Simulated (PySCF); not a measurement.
Isomers of C4H15N3Si, one GFN2-xTB conformer each. Single-point energies are computed at PBE0/pcSseg-1 (PySCF, gas phase, no added dispersion term), electronic only.

```
          SMILES  GFN2-xTB relative energy (kJ/mol)
 C[SiH2]NC(CN)CN                              151.0
CCCN[Si@@H](N)NC                                0.0
```

Conformers: `[CH3:1][SiH2:2][NH:3][CH:4]([CH2:5][NH2:6])[CH2:7][NH2:8]` with C1–Si2–N3–C4 179°, Si2–N3–C4–C5 97°, N3–C4–C5–N6 57°, C4–C5–N6–H -172° and 69°, N3–C4–C7–N8 71°; `[CH3:1][CH2:2][CH2:3][NH:4][Si@@H:5]([NH2:6])[NH:7][CH3:8]` with C1–C2–C3–N4 -63°, C2–C3–N4–Si5 129°, C3–N4–Si5–N6 -33°, N4–Si5–N6–H -53° and 172°, N4–Si5–N7–C8 177°.

What does PBE0/pcSseg-1 give for the same structures?

```json
{"SMILES": "CCCN[Si@@H](N)NC", "PBE0/pcSseg-1 E (Eh)": "-614.71785", "PBE0/pcSseg-1 (kJ/mol)": "0.0", "GFN2-xTB (kJ/mol)": "0.0", "point group": "C1"}
{"SMILES": "C[SiH2]NC(CN)CN", "PBE0/pcSseg-1 E (Eh)": "-614.65999", "PBE0/pcSseg-1 (kJ/mol)": "151.9", "GFN2-xTB (kJ/mol)": "151.0", "point group": "C1"}
```

Both levels put the same isomer lowest. As drawn, the higher has an Si–C bond, which the lower lacks.

Which frontier levels, dipoles and rotational constants go with these structures?

```tsv
SMILES	HOMO (eV, PBE0/pcSseg-1)	LUMO (eV)	dipole (D)	A, B, C (MHz)
CCCN[Si@@H](N)NC	-6.38	1.19	0.78	3867, 780.4, 712.1
C[SiH2]NC(CN)CN	-6.38	1.14	2.41	1965, 1023, 778.0
```

Cost: of two timed runs behind this (PBE0/pcSseg-1 NMR shielding; inputs of 23 atoms), the shorter needed 79 s of wall time and the longer 95 s, on one thread of Arm Neoverse N1. The hosts were shared with other jobs.
